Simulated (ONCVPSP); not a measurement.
## U (Z = 92) ONCV: all-electron and pseudo phase curves

U (Z = 92), optimised norm-conserving Vanderbilt (ONCV), made with ONCVPSP 4.0.1 (PBE, fully relativistic). Core [Xe] 4f14, reference 5d10 5f3 6s2 6p6 6d1 7s2. Waves: 6s+7s: rc 2.85 bohr, ncon 4, nbas 8, qcut 4.9 1/bohr, 2 projectors; 6p: rc 2.15 bohr, ncon 4, nbas 7, qcut 4.3 1/bohr, 2 projectors, debl 0.7 Ha; 5d+6d: rc 1.30 bohr, ncon 3, nbas 8, qcut 14.5 1/bohr, 2 projectors; 5f: rc 1.85 bohr, ncon 3, nbas 8, qcut 9.5 1/bohr, 1 projector. Local part: polynomial inside 1.25 bohr (lpopt 5, dvloc0 6 Ha). Core correction: Teter function, fcfact 2, rcfact 1.

Open shells are filled in proportion to 2j + 1.

In the p channel the program set the typed energies aside and used -0.773, 0.250 Ha (j = l + 1/2; the other j can differ).

The phase is arctan(r·R′/R) of the radial function R(r), unwrapped; energies in Ha, scanned from -5 to 5 Ha. A pole is an energy at which the radial function vanishes at the test radius. The pseudo phase is shifted by a multiple of π to meet the all-electron one at the reference energy, and phase errors are pseudo minus all-electron; the curves can meet again beyond the range given. Levels narrower than the energy grid can be missing from the lists of poles. Where the grid stepped over a known ghost or core level, its pole and its step of π were put in at the level’s energy.

```json
{"channel": "s", "radius (bohr)": "2.89", "reference energy (Ha)": "-0.16", "poles, all-electron": "-1.70, 1.52", "poles, pseudo": "-1.70, -1.50, 1.51", "unbroken range about the reference energy with phases within 0.05 rad": "-1.5 to 2.8", "phase error 1 Ha above the reference energy (rad)": "-0.000"}
{"channel": "p3/2", "radius (bohr)": "2.18", "reference energy (Ha)": "-0.77", "poles, all-electron": "0.23", "poles, pseudo": "0.23, 2.76", "unbroken range about the reference energy with phases within 0.05 rad": "below 2.1", "phase error 1 Ha above the reference energy (rad)": "+0.000"}
{"channel": "p1/2", "radius (bohr)": "2.18", "reference energy (Ha)": "-1.10", "poles, all-electron": "-0.46", "poles, pseudo": "-0.46, 3.65", "unbroken range about the reference energy with phases within 0.05 rad": "below 1.8", "phase error 1 Ha above the reference energy (rad)": "-0.000"}
{"channel": "d5/2", "radius (bohr)": "1.32", "reference energy (Ha)": "-0.08", "poles, all-electron": "-2.37", "poles, pseudo": "-2.37", "unbroken range about the reference energy with phases within 0.05 rad": "the whole range", "phase error 1 Ha above the reference energy (rad)": "+0.000"}
{"channel": "d3/2", "radius (bohr)": "1.32", "reference energy (Ha)": "-0.10", "poles, all-electron": "-2.80", "poles, pseudo": "-2.80", "unbroken range about the reference energy with phases within 0.05 rad": "the whole range", "phase error 1 Ha above the reference energy (rad)": "+0.000"}
{"channel": "f7/2", "radius (bohr)": "1.88", "reference energy (Ha)": "-0.11", "poles, all-electron": "0.49", "poles, pseudo": "0.50", "unbroken range about the reference energy with phases within 0.05 rad": "below 1.6", "phase error 1 Ha above the reference energy (rad)": "+0.012"}
{"channel": "f5/2", "radius (bohr)": "1.88", "reference energy (Ha)": "-0.14", "poles, all-electron": "0.43", "poles, pseudo": "0.44", "unbroken range about the reference energy with phases within 0.05 rad": "below 1.6", "phase error 1 Ha above the reference energy (rad)": "+0.013"}
```

Note: ghosts flagged at negative energy: s at -40.7 eV; GHOST(+) flagged for p3/2 at 73.8 eV, p1/2 at 102.2 eV. A true bound ghost makes a file unfit for plane-wave use.

Phases in the d5/2 channel:

| E (Ha) | all-electron | pseudo |
| --- | --- | --- |
| -4.96 | 0.424 | 0.424 |
| -4.48 | -0.328 | -0.328 |
| -4.00 | -0.983 | -0.983 |
| -3.52 | -1.291 | -1.291 |
| -3.04 | -1.447 | -1.447 |
| -2.56 | -1.541 | -1.542 |
| -2.08 | -1.608 | -1.608 |
| -1.60 | -1.661 | -1.661 |
| -1.12 | -1.707 | -1.707 |
| -0.64 | -1.750 | -1.750 |
| -0.16 | -1.795 | -1.795 |
| 0.32 | -1.844 | -1.844 |
| 0.80 | -1.902 | -1.902 |
| 1.28 | -1.975 | -1.975 |
| 1.76 | -2.071 | -2.071 |
| 2.24 | -2.210 | -2.209 |
| 2.72 | -2.420 | -2.419 |
| 3.20 | -2.745 | -2.744 |
| 3.68 | -3.191 | -3.189 |
| 4.16 | -3.629 | -3.628 |
| 4.64 | -3.943 | -3.942 |

The phases are scanned on a grid, which can step over a narrow ghost, so a range of agreement may be shorter than given.

The ONCVPSP run behind this needed 12 s (wall time) on one thread (processor not recorded).
